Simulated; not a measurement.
Ideal-gas functions of ClH₃O₂Sn (`[OH][SnH]([OH])[Cl]`) at 500 K and 1 bar, from a frequency run at PBE0-D4/def2-TZVP.

Molar mass 189.19 g/mol, point group C1 (symmetry number 1), electronic degeneracy 1, moments of inertia 113.202, 215.66, 272.417 u Å². Harmonic wavenumbers (cm⁻¹, unscaled): 105, 138, 169, 184, 233, 373, 538, 551, 643, 654, 862, 871, 2017, 3882, 3885.

Use S(trans) = R[1.5 ln M + 2.5 ln T − 1.1517]; rotational temperatures θ = 24.2544 K / I; S(rot) = R[ln(√π/σ · √(T³/θAθBθC)) + 1.5]; for each mode x = 1.438777 ν̃/T, S = R[x/(eˣ − 1) − ln(1 − e⁻ˣ)] and H = RT x/(eˣ − 1); 1 cm⁻¹ = 0.0119627 kJ/mol; R = 8.31446 J/(mol·K).

Q: By hand: the entropy, in J/(mol·K).

A: Translation 185.0. Rotation: θ = 0.2143, 0.1125, 0.089 K, giving 120.3. Vibration, mode by mode: 18.30, 16.05, 14.39, 13.70, 11.79, 8.11, 5.46, 5.30, 4.29, 4.18, 2.61, 2.56, 0.17, 0.00, 0.00, in all 106.9. Electronic 0.0. Sum 412.2 J/(mol·K).

Q: By hand: H − E and G − E in kJ/mol, counted from the electronic energy.

A: Zero-point energy ½ × 15105 × 0.0119627 = 90.3; thermal vibration 26.8; translation, rotation and pV give 4 RT = 16.6. H − E = 133.7 kJ/mol, and G − E = 133.7 − 500 × 412.2/1000 = -72.4 kJ/mol.

Vibration gives 26 % of the entropy, 34.3 J/(mol·K) of it from the modes under 150 cm⁻¹: soft modes count most, and the harmonic formula is weakest for them. The sum counts one conformer and one mirror image; others add a mixing term.

Wall times of runs on this molecule (7 atoms): PBE0-D4/def2-TZVP relaxation, 33 s; PBE0-D4/def2-TZVP vibrational analysis, 1.8 min. They ran on 2 threads (processor not recorded). The program was a development build.
